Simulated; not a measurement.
Harmonic frequencies (cm⁻¹) at PBE0-D4/def2-TZVP from the program: 94, 108, 160, 200, 282, 331, 350, 393, 423, 563, 686, 747, 777, 812, 878, 921, 927, 1581, 1931, 1946, 2173, 3604, 3702, 3894.

Each molecule was computed in one conformer, which needn't be the lowest.

Question: Which molecule is it?
A. `[NH2][GaH][O][SiH3]`
B. `B[SiH](F)OC`
C. `CB/N=[CH]\[GaH2]`
D. `N[SiH](O)[GaH2]`

Answer: D.

Wall-clock times of runs on species here: PBE0-D4/def2-TZVP vibrational analysis (4 runs), 96 s to 3.8 min each. They ran on 4 threads of Arm Neoverse V1 or Arm Neoverse V2 (where recorded). Some shared hosts; development build.
